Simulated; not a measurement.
A set of 12 reactions (substitution), with CCSD(T)/CBS values in kJ/mol:

| reaction | ΔE |
| --- | --- |
| `[SiH3][CH2][SnH2][Cl]` + `BCS` → `BCSC[SiH3]` + `[Cl][SnH3]` | 47.7 |
| `[CH3][GeH]([CH3])[C]#N` + `O[SiH](Cl)Cl` → `CO[SiH](Cl)Cl` + `[CH3][GeH2][C]#N` | 90.2 |
| `N=C(N)S` + HBr → `N=C(N)Br` + H₂S | 23.5 |
| `C#[C][Al]([CH3])[C]#C` + `NCS` → `C#CSCN` + `C#[C][AlH][CH3]` | 79.3 |
| `N=C(O)CCO` + `NC=C=O` → `O=C=CNCO` + `CC(=N)O` | 20.1 |
| `C[CH](C)[Ga]([OH])[SH]` + `O[SiH](F)F` → `CC(C)O[SiH](F)F` + `[OH][GaH][SH]` | 57.0 |
| `CN1CCCC1=O` + `C=N[SiH2]N` → `C=N[SiH2]NC` + `O=C1CCCN1` | 30.3 |
| `OC1CCCC1` + NH₃ → `NC1CCCC1` + H₂O | -10.7 |
| `F/C=C(/F)C=C(F)F` + HI → `F/C=C(/F)I` + `C=C(F)F` | 36.6 |
| `C#[C][Al]([CH3])[F]` + `[Li][OH]` → `[Li][O]C` + `C#[C][AlH][F]` | 107.2 |
| `[CH3][GeH2][Cl]` + `C[NH][Al]([OH])[OH]` → `C[N](C)[Al]([OH])[OH]` + `[Cl][GeH3]` | 71.3 |
| `F[SiH2]C(F)[SiH3]` + HCl → `F[SiH2]C(F)Cl` + SiH₄ | 44.1 |

Computed with an electronic-structure code on PBE0-D4/def2-TZVP structures; ΔE is electronic, products minus reactants. CCSD(T)/CBS adds triple-zeta CCSD(T) − MP2 to the extrapolated MP2 energy (def2 sets, frozen cores). This one scheme is used for every species. Double bonds are as drawn, so ΔE can hold a change between cis and trans. DFT in def2-TZVPP. B3LYP here is the variant with VWN-RPA as its local correlation; programs differ in this. def2 core potentials past Kr. For Br, Ga, Ge, I, Li, Sn outer-core shells are correlated without core-valence functions, which leaves a few kJ/mol of doubt a bond. Scalar relativity is left out up to krypton. One conformer a species, not always the lowest.

**Question.** Give the mean, mean absolute and largest difference (level minus CCSD(T)/CBS, kJ/mol) for: r2SCAN-D4, PBE0-D4, B3LYP-D4, ωB97M-V, r2SCAN, PBE0, B3LYP, MP2/def2-TZVPP, CCSD(T)/def2-TZVPP, HF/def2-QZVPP, MP2/def2-QZVPP, SCS-MP2/def2-QZVPP, MP2/CBS(def2), CCSD/CBS(def2). (Estimate.)

**Answer.** The calculation gave: 
```
             level  mean  mean absolute  largest
         r2SCAN-D4  -3.0            6.2    -16.6
           PBE0-D4  -3.7            5.8    -17.5
          B3LYP-D4  -5.2            7.3    -14.0
           ωB97M-V  -2.8            4.5    -12.6
            r2SCAN  -3.1            6.3    -16.2
              PBE0  -3.9            6.3    -15.7
             B3LYP  -5.5            8.1    -16.0
    MP2/def2-TZVPP   0.8            2.7      7.1
CCSD(T)/def2-TZVPP  -0.9            2.4     -6.0
     HF/def2-QZVPP  -6.8           11.8    -33.3
    MP2/def2-QZVPP   1.1            3.3      7.3
SCS-MP2/def2-QZVPP  -1.6            1.6     -3.8
     MP2/CBS(def2)   1.7            4.1     10.1
    CCSD/CBS(def2)   0.0            1.4      4.3
```

The largest T1 diagnostic in the set is 0.015, for `NC=C=O` (customary mark 0.02).

CCSD(T)/CBS is a level of theory with its own doubt, and the functionals carry their triple-zeta basis error, so these figures describe this set and don't rank the functionals.

Wall times of runs on species here (2 to 17 atoms): PBE0-D4/def2-TZVPP single point (48 runs), 0.2 to 9.5 s each on 2 to 8 threads, plus one NVIDIA H100 GPU for 5 of the runs; r2SCAN-D4/def2-TZVPP single point (48 runs), 0.45 to 9.5 s each on 2 to 8 threads, plus one NVIDIA H100 GPU for 5 of the runs; CCSD(T)/def2-QZVPP single point (11 runs), 0.95 s to 1.9 min each on 2 threads, plus one NVIDIA H100 GPU for 2 of the runs; wB97M-V/def2-TZVPP single point (48 runs), 0.55 to 18 s each on 2 to 8 threads, plus one NVIDIA H100 GPU for 5 of the runs; PBE0-D4/def2-TZVP relaxation (48 runs), 0.6 to 91 s each on 2 to 8 threads, plus one NVIDIA H100 GPU for 5 of the runs; PBE0-D4/def2-TZVP vibrational analysis (37 runs), 0.8 s to 4.5 min each on 2 to 8 threads, plus one NVIDIA H100 GPU for 2 of the runs. They ran on various AMD EPYC, Arm Neoverse and Intel Xeon processors (where recorded). Some hosts and some GPUs were shared with other jobs. The program was a development build.
